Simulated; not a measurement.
Consider the ligand exchange at a Ga–S bond: `[CH3][AlH][S][GaH2]` + `OCC(F)(F)F` → `FC(F)(F)C[O][GaH2]` + `[CH3][AlH][SH]`.

Program: an electronic-structure code. Geometries: PBE0-D4/def2-TZVP. ΔE: electronic, gas phase. CCSD(T)/CBS is the MP2 limit (def2-TZVPP, def2-QZVPP) plus CCSD(T) − MP2 in def2-TZVPP, frozen cores. This one scheme is used for every species. Functionals use def2-TZVPP. B3LYP here is the variant with VWN-RPA as its local correlation; programs differ in this. HSE06 is defined as in plane-wave codes. For Ga outer-core shells are correlated without core-valence functions, which leaves a few kJ/mol of doubt a bond. Scalar relativity is left out up to krypton. One conformer a species, not always the lowest.

```tsv
level	ΔE (kJ/mol)	difference from CCSD(T)/CBS
LDA (SPW92)	30.7	-1.1
PBE-D4	32.7	0.9
revPBE-D4	29.4	-2.4
BLYP-D4	20.5	-11.3
B97M-V	27.3	-4.5
PBE0-D4	37.4	5.6
B3LYP-D4	25.7	-6.1
r2SCANh-D4	31.6	-0.2
r2SCAN0-D4	34.4	2.6
HSE06-D4	37.9	6.1
CAM-B3LYP-D4	21.6	-10.2
ωB97X-V	25.7	-6.1
ωB97M-V	28.5	-3.3
B2PLYP	25.9	-5.9
PBE-QIDH	35.8	4.0
PBE	33.1	1.3
BLYP	22.0	-9.8
r2SCAN	29.8	-2.0
PBE0	37.7	5.9
B3LYP	26.2	-5.6
r2SCANh	31.9	0.1
r2SCAN0	34.7	2.9
HSE06	38.1	6.3
BHLYP	28.3	-3.5
LC-ωPBE	29.7	-2.1
HF/def2-SVP	25.6	-6.2
MP2/def2-SVP	20.3	-11.5
CCSD/def2-SVP	17.7	-14.1
CCSD(T)/def2-SVP	17.6	-14.2
HF/def2-TZVPP	29.4	-2.4
MP2/def2-TZVPP	29.4	-2.4
SCS-MP2/def2-TZVPP	25.3	-6.5
CCSD/def2-TZVPP	26.1	-5.7
CCSD(T)/def2-TZVPP	26.6	-5.2
HF/def2-QZVPP	27.8	-4.0
MP2/def2-QZVPP	32.0	0.2
SCS-MP2/def2-QZVPP	27.8	-4.0
HF/CBS(def2)	27.6	-4.2
MP2/CBS(def2)	34.7	2.9
CCSD/CBS(def2)	31.4	-0.4
CCSD(T)/CBS	31.8	0
```

Largest T1 diagnostic among the species: 0.014.

From PBE to PBE0 (25 % exact exchange), in def2-TZVPP and without D4, ΔE moves by +4.6 kJ/mol. Leaving LDA and LC-ωPBE aside and taking each functional with its dispersion term where it has one, the values spread over 17.3 kJ/mol, from BLYP-D4 to HSE06-D4. At CCSD(T), def2-SVP lies −14.2 kJ/mol from the extrapolated value and def2-TZVPP −5.2 kJ/mol.

CCSD(T)/CBS has its own doubt, a few kJ/mol and more with outer-core shells, so smaller differences from it don't rank the levels.

Wall-clock times of runs on species here (8 to 11 atoms): revPBE-D4/def2-TZVPP single point (4 runs), 0.6 to 2.8 s each on 2 to 4 threads; PBE0-D4/def2-TZVPP single point (4 runs), 0.8 to 4.5 s each on 2 to 4 threads; r2SCANh-D4/def2-TZVPP single point (4 runs), 1.2 to 7.5 s each on 2 to 4 threads; B97M-V/def2-TZVPP single point (4 runs), 2 to 14 s each on 2 to 4 threads; CCSD(T)/def2-QZVPP single point, 23 s on one NVIDIA H100 GPU, with 2 threads; PBE0-D4/def2-TZVP vibrational analysis (4 runs), 39 s to 4.6 min each on 2 to 4 threads. They ran on various AMD EPYC and Arm Neoverse processors (where recorded). Some hosts and some GPUs were shared, so the times are rough. The program was a development build.
